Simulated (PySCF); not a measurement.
# Ionisation energy of Mt⁹⁸⁺ by level of theory

Mt⁹⁸⁺ [Ne] 3s1 (2S) → Mt⁹⁹⁺ [Ne] (1S), as a difference of total energies. Calculation: PySCF 2.14, in an uncontracted even-tempered set (16 s from 43 bohr⁻², ratio 2.5; 13 p from 56 bohr⁻², ratio 2.5; 4 d from 200 bohr⁻², ratio 2.7; 4 f from 300 bohr⁻², ratio 2.7); the spin-free X2C one-electron Hamiltonian (Gaussian nucleus). Correlated levels: outer shells: 1s2 frozen; virtual orbitals above 40 to 60 times the deepest correlated orbital energy dropped. The calculations carry no spin-orbit coupling.

```csv
method,ionisation energy (eV)
UHF,18937.0
LDA,18941.5
PBE,18955.2
PBE0,18950.7
r2SCAN,18937.3
TPSSh,18947.5
BHandHLYP,18946.9
MP2 (outer shells),18938.0
SCS-MP2 (outer shells),18937.9
```

Breit and QED terms and the two-electron picture change are absent.

For comparison: 18900 ± 500 eV (theoretical estimate listed by NIST; NIST Atomic Spectra Database, ionization energies).
